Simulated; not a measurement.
Program: an electronic-structure code.

Input:

```yaml
crystal:
  periodic: [false, false, false]
  atoms:
    - { symbol: C, position_ang: [-1.857002, 1.127852, -0.486971] }
    - { symbol: S, position_ang: [-1.453154, -0.475032, 0.290061] }
    - { symbol: Si, position_ang: [0.666694, -0.333394, 0.028875] }
    - { symbol: "N", position_ang: [1.593154, -1.792553, 0.428696] }
    - { symbol: O, position_ang: [1.170138, 0.920443, 1.082846] }
    - { symbol: H, position_ang: [-1.532471, 1.181576, -1.538897] }
    - { symbol: H, position_ang: [-2.94875, 1.251919, -0.46671] }
    - { symbol: H, position_ang: [-1.4118, 1.979362, 0.051842] }
    - { symbol: H, position_ang: [0.999054, -0.051903, -1.364301] }
    - { symbol: H, position_ang: [1.42095, -2.537178, -0.291682] }
    - { symbol: H, position_ang: [1.243607, -2.225153, 1.319475] }
    - { symbol: H, position_ang: [2.186481, 0.898762, 0.980664] }
basis:
  gaussian: { orbitals: STO-3G }
hamiltonian:
  xc: r2scan
neb:
  order_check: false
  images: 5
  f_tol: 0.05
  max_iterations: 8
  spring: { min: 2.0, max: 10.0 }
  final_atoms:
    - { symbol: C, position_ang: [-1.90856442, 0.7146942, -0.6443838] }
    - { symbol: S, position_ang: [-1.10891839, 0.75342455, 0.99720804] }
    - { symbol: Si, position_ang: [0.85044794, 0.18995914, 0.3503267] }
    - { symbol: "N", position_ang: [1.24565913, -1.52602092, 0.10930744] }
    - { symbol: O, position_ang: [1.8631341, 0.72775921, 1.62049954] }
    - { symbol: H, position_ang: [-1.96105846, -0.30046953, -1.07077704] }
    - { symbol: H, position_ang: [-2.93927797, 1.07799706, -0.53034798] }
    - { symbol: H, position_ang: [-1.4025919, 1.36382231, -1.37690942] }
    - { symbol: H, position_ang: [1.12141374, 0.79189826, -0.95115051] }
    - { symbol: H, position_ang: [0.83298186, -1.87410933, -0.79156907] }
    - { symbol: H, position_ang: [0.78756703, -2.12740412, 0.83835948] }
  initial_path: idpp
```

Launched with:

```bash
$ dft run input.yaml --threads 1 --pin off --max-ram 2048MiB --backend cpu --events-out ev --progress --plain --runs-dir out
```

Question: What does the program answer?

Answer: The program refused the input.

```
Error: invalid value for `neb.final_atoms`: lists 11 atoms but crystal.atoms has 12 — the final endpoint must contain the same atoms in the same order
```

The r2SCAN/STO-3G path search behind this (12 atoms in its input) lasted 0.02 s of wall time on one thread of Intel Xeon Platinum 8488C (Sapphire Rapids). The host was shared, and the program was a development build.
